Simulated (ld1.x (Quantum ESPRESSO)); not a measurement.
Scattering properties, TM potential for nobelium

No (Z = 102), norm-conserving Troullier–Martins (Kleinman–Bylander form), made with ld1.x (Quantum ESPRESSO) 7.5 (PBE, fully relativistic). Core [Rn] 5f13, reference 6d1 7s0 7p0 (charge +2). Waves: 7p (bound, empty): rc 3.45 bohr; 6d (bound): rc 2.60 bohr; 7s (bound, empty): rc 2.85 bohr. Local part: the s channel. Core correction: a·sin(br)/r model core inside 1.50 bohr.

Open shells are filled in proportion to 2j + 1 (rel_dist='average').

The phase is arctan(r·u′/u) with u = r·R(r), unwrapped; energies in Ry, scanned from -3 to 5 Ry. A pole is an energy at which the radial function vanishes at the test radius. The pseudo phase is shifted by a multiple of π to meet the all-electron one at the reference energy, and phase errors are pseudo minus all-electron; the curves can meet again beyond the range given. Levels narrower than the energy grid can be missing from the lists of poles.

| channel | radius (bohr) | reference energy (Ry) | poles, all-electron | poles, pseudo | unbroken range about the reference energy with phases within 0.05 rad | phase error 1 Ry above the reference energy (rad) |
| --- | --- | --- | --- | --- | --- | --- |
| s | 3.74 | -1.27 | -0.67, 3.64 | -0.68, 2.71 | below 0.4 | -0.007 |
| p1/2 | 3.74 | -0.92 | 0.04, 4.55 | 0.01, 3.71 | below 0.9 | -0.010 |
| p3/2 | 3.74 | -0.78 | -2.93, 0.69 | 0.41, 3.89 | -2.8 to 0.4 | -0.043 |
| d3/2 | 3.74 | -1.11 | -0.90, 2.27 | -0.90, 2.65 | below 0.1 | +0.024 |
| d5/2 | 3.74 | -1.04 | -0.78, 2.45 | -0.78, 2.81 | below 0.2 | +0.018 |

Phases in the d5/2 channel:

```csv
E (Ry),all-electron,pseudo
-3.00,1.383,1.383
-2.76,1.370,1.370
-2.52,1.354,1.354
-2.28,1.332,1.333
-2.04,1.302,1.303
-1.80,1.255,1.256
-1.56,1.162,1.163
-1.32,0.870,0.872
-1.08,-0.872,-0.872
-0.84,-1.522,-1.520
-0.60,-1.676,-1.672
-0.36,-1.770,-1.764
-0.12,-1.869,-1.855
0.12,-2.016,-1.982
0.36,-2.327,-2.223
0.60,-3.137,-2.817
0.84,-4.008,-3.759
1.08,-4.344,-4.229
1.32,-4.490,-4.423
1.56,-4.571,-4.523
1.80,-4.624,-4.585
2.04,-4.663,-4.627
2.28,-4.693,-4.660
2.52,-4.720,-4.686
2.76,-4.744,-4.708
3.00,-4.768,-4.728
3.24,-4.793,-4.747
3.48,-4.822,-4.766
3.72,-4.858,-4.785
3.96,-4.908,-4.807
4.20,-4.987,-4.832
4.44,-5.137,-4.863
4.68,-5.533,-4.905
4.92,-6.614,-4.968
```

Run time: the calculation behind this took 2.1 s of wall time on one thread (processor not recorded).
